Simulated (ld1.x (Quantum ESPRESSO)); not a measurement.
**Building the RRKJ potential for hydrogen (H) (LDA (PZ), non-relativistic).**

```json
{
 "Element": "H",
 "Generator": "ld1.x (Quantum ESPRESSO) 7.5",
 "Type": "norm-conserving RRKJ (Kleinman–Bylander form)",
 "Functional": "LDA (PZ)",
 "Relativity": "non-relativistic",
 "Frozen core": "none",
 "Valence charge": "1",
 "Reference configuration": "1s1",
 "Partial waves": "2p channel at 0.15 Ry: rc 1.35 bohr; 1s (bound): rc 1.55 bohr",
 "Local potential": "the s channel",
 "Core correction": "none"
}
```

All-electron outer shells of the reference configuration (LDA (PZ), non-relativistic, ld1.x):

```tsv
shell	level (eV)	outermost node (bohr)	outermost maximum (bohr)
1s	-6.36	–	1.05
```

Question: Does the generator finish with these settings?

Answer: Yes, a potential is produced and its reference levels are reproduced.

Question: Estimate the cutoffs (Ry, on a coarse ladder) from which the occupation-weighted sum of valence levels, in a spherical-Bessel basis at the reference potential, stays within 10 and 1 mRy of its value at 400 Ry.

Answer: 15 Ry and 25 Ry.

Question: What does a ghost test show?

Answer: No extra level below or beside the all-electron valence levels (p, s, d, f tested).

The run behind this took 0.37 s on one thread (processor not recorded).
